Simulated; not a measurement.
Reactions of C3H8MgO, SMILES `CC(C)[O][MgH]`.

Program: an electronic-structure code. Geometries: PBE0-D4/def2-TZVP. ΔE: electronic, gas phase. CCSD(T)/CBS is the MP2 limit (def2-TZVPP, def2-QZVPP) plus CCSD(T) − MP2 in def2-TZVPP, frozen cores. This one scheme is used for every species, atoms too. No spin–orbit coupling; open shells (•) take unrestricted orbitals. Spin–orbit coupling would lower the free atoms: a little for C, O. Bonds to Br, Ga, Mg are less sure, by a few kJ/mol each and by 10 to 20 or more in all where they break to atoms, as the def2 sets lack core-valence functions. Scalar relativity is left out up to krypton. Each species was taken in one conformer, which may not be the lowest.

```
                                                                                         reaction  MP2/CBS(def2) (eV)  HF/CBS(def2) (eV)  CCSD(T)/CBS(def2) (eV)
                                 `CC(C)[O][MgH]` + `CC(C)[Si]F` → `C[CH](C)[MgH]` + `CC(C)O[Si]F`               -0.09              -0.10                   -0.09
                               `CC(C)[O][MgH]` + `CC(=O)OC(C)C` → `CC(C)[O][Mg][O]C(C)C` + `CC=O`               -0.89              -0.74                   -0.81
                                        `CC(C)[O][MgH]` + `OB(F)Br` → `[MgH][Br]` + `CC(C)OB(O)F`               -1.44              -1.87                   -1.50
                                `CC(C)[O][MgH]` + `F[SiH](F)Cl` → `[F][MgH]` + `CC(C)O[SiH](F)Cl`               -0.33              -0.29                   -0.31
                                                   `CC(C)[O][MgH]` → 3 C• + 8 H• + Mg (atom) + O•               49.79              36.43                   49.16
                      `CC(C)[O][MgH]` + `CN([SiH3])[SiH3]` → `[MgH][N]([SiH3])[SiH3]` + `COC(C)C`                0.32               0.27                    0.28
`CC(C)[O][MgH]` + `C[N](C)[Ga]([N](C)C)[N](C)C` → `C[N](C)[MgH]` + `CC(C)[O][Ga]([N](C)C)[N](C)C`                0.68               0.65                    0.64
```

Largest T1 diagnostic: 0.014, for `CC=O`.

Wall times of runs on species here (3 to 30 atoms): PBE0-D4/def2-TZVPP single point (19 runs), 0.35 to 13 s each on 2 to 11 threads, plus one NVIDIA H100 GPU for 6 of the runs; PBE0-D4/def2-TZVP vibrational analysis (12 runs), 5.5 s to 5.2 min each on 2 to 4 threads. They ran on various AMD EPYC, Arm Neoverse and Intel Xeon processors (where recorded). Some hosts and some GPUs were shared, so the times are rough. The program was a development build.
